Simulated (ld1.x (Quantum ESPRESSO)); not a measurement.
**gallium: PAW pseudisation with PBEsol, scalar-relativistic reference atom.**

gallium, PAW, made with ld1.x (Quantum ESPRESSO) 7.5 (PBEsol, scalar-relativistic). Core [Ar] 3d10, reference 4s2 4p0 (charge +1). Waves: 4s (bound): rcut 1.25, rcutus 1.55 bohr; 4s channel at 2.15 Ry: rcut 1.25, rcutus 1.55 bohr; 4p (bound, empty): rcut 1.95, rcutus 2.60 bohr; 4p channel at 0.3 Ry: rcut 1.95, rcutus 2.60 bohr; 4d channel at 0.45 Ry: rcut 2.05, rcutus 2.35 bohr; 4d channel at 1.15 Ry: rcut 2.05, rcutus 2.35 bohr. Local part: all-electron potential smoothed inside 2.60 bohr (lloc = -2). Core correction: a·sin(br)/r model core inside 0.70 bohr. Augmentation charge: BESSEL, radius 1.15 bohr.

All-electron outer shells of the reference configuration (PBEsol, scalar-relativistic, ld1.x):

```
shell  level (eV)  outermost node (bohr)  outermost maximum (bohr)
   4s      -16.36                   0.81                      1.85
   4p       -9.05                   0.87                      2.32
```

Does the generator finish with these settings?

Yes, a potential is produced and its reference levels are reproduced.

Estimate the cutoffs (Ry, on a coarse ladder) from which the occupation-weighted sum of valence levels, in a spherical-Bessel basis at the reference potential, stays within 10 and 1 mRy of its value at 400 Ry.

15 Ry and 18 Ry.

What does a ghost test show?

No extra level below or beside the all-electron valence levels (s, p, d, f tested).

Is the overlap operator S = 1 + Σ q|β⟩⟨β| positive definite (Bessel basis up to 400 Ry)?

Yes: its lowest eigenvalue is 0.31 (s channel).

Test run stopped at test 1 of 7 (negative rho).

Run time: the run behind this took 0.82 s of wall time on one thread (processor not recorded).
